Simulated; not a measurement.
Cost and result up the ladder for the cluster B₂C₃ (5 atoms). The state is a singlet with charge 0. Geometry: r2SCAN-D4/def2-SVP.

Cartesian coordinates in Å:
```
B 0.914 -0.988 -0.809
B -0.412 -0.256 -0.994
C -0.168 0.786 1.317
C -0.838 0.633 0.215
C 0.505 -0.175 0.271
```

The program on 2 threads of Arm Neoverse V1 on a shared host. Times are rough, and most runs start from the orbitals of an earlier one. No level here is sound enough to serve as a yardstick. Binding counts from free atoms at the same level (B doublet, C triplet; other spins of the atoms weren't run), without zero-point energy or a counterpoise term.

Correlated methods freeze 5 core orbitals. Another isomer (singlet) lies 0.75 eV lower at PBE0-D4/def2-TZVP; other spin states weren't run for this one.

Correlated methods converge slowly with the basis.

```json
{"level": "PBE0-D4/def2-TZVP", "functions": "155", "wall time": "1.8 s", "binding energy per atom (eV)": "4.62", "remarks": "restricted SCF unstable in HF"}
{"level": "PBE-D4/def2-TZVP (with forces)", "functions": "155", "wall time": "1.9 s", "binding energy per atom (eV)": "4.90", "remarks": "restricted SCF unstable in HF"}
{"level": "r2SCAN-D4/def2-TZVP", "functions": "155", "wall time": "3 s", "binding energy per atom (eV)": "4.60", "remarks": "restricted SCF unstable in HF"}
{"level": "r2SCANh-D4/def2-TZVP", "functions": "155", "wall time": "3.4 s", "binding energy per atom (eV)": "4.51", "remarks": "restricted SCF unstable in HF"}
{"level": "B97M-V/def2-TZVP", "functions": "155", "wall time": "5.5 s", "binding energy per atom (eV)": "4.59", "remarks": "restricted SCF unstable in HF"}
{"level": "CCSD(T)/def2-TZVPP", "functions": "155", "wall time": "22 s", "binding energy per atom (eV)": "4.28", "remarks": "large T1 (0.047), restricted SCF unstable"}
```
